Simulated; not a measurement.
`[BH2][GaH][SiH3]` + `C=CCN` → `BNCC=C` + `[SiH3][GaH2]`  (cleavage of the B–Ga bond)

Program: an electronic-structure code. Geometries: PBE0-D4/def2-TZVP. ΔE: electronic, gas phase. CCSD(T)/CBS adds triple-zeta CCSD(T) − MP2 to the extrapolated MP2 energy (def2 sets, frozen cores). DFT in def2-TZVPP. B3LYP here is the variant with VWN-RPA as its local correlation; programs differ in this. HSE06 is defined as in plane-wave codes. For Ga outer-core shells are correlated without core-valence functions, which leaves a few kJ/mol of doubt a bond. Scalar relativity is left out up to krypton. One conformer a species, not always the lowest.

(1) Is it downhill or uphill in electronic energy at CCSD(T)/CBS, and by how much? (An estimate is asked.)

(2) What do these levels give: LDA (SPW92), PBE-D4, r2SCAN-D4, B3LYP-D4, r2SCANh-D4, HSE06-D4, B2PLYP, PBE-QIDH, r2SCAN0, BHLYP, CAM-B3LYP, HF/def2-QZVPP? (An estimate is asked.)

Largest T1 diagnostic among the species: 0.014.

Answers

(1) The program gave: Downhill: ΔE = -40.2 kcal/mol.

(2) The program gave: LDA (SPW92) -44.3, PBE-D4 -40.7, r2SCAN-D4 -41.2, B3LYP-D4 -42.2, r2SCANh-D4 -41.4, HSE06-D4 -40.9, B2PLYP -42.3, PBE-QIDH -41.7, r2SCAN0 -41.5, BHLYP -42.5, CAM-B3LYP -43.4, HF/def2-QZVPP -41.8 kcal/mol.

At CCSD(T), def2-SVP lies −6.5 kcal/mol from the extrapolated value and def2-TZVPP −0.9 kcal/mol. Leaving LDA and LC-ωPBE aside and taking each functional with its dispersion term where it has one, the values, not all of them listed here, spread over 3.3 kcal/mol, from CAM-B3LYP-D4 to revPBE-D4. LDA lies −3.9 kcal/mol from PBE without D4.

Wall-clock times of runs on species here (7 to 13 atoms): revPBE-D4/def2-TZVPP single point (4 runs), 1.1 to 2.7 s each; LC-wPBE/def2-TZVPP single point (3 runs), 1.4 to 3.3 s each; r2SCANh-D4/def2-TZVPP single point (4 runs), 2.1 to 7 s each; PBE0-D4/def2-TZVP vibrational analysis (4 runs), 41 s to 2.8 min each. They ran on 2 to 4 threads of Arm Neoverse V1 (where recorded). Some hosts were shared, and the program was a development build.
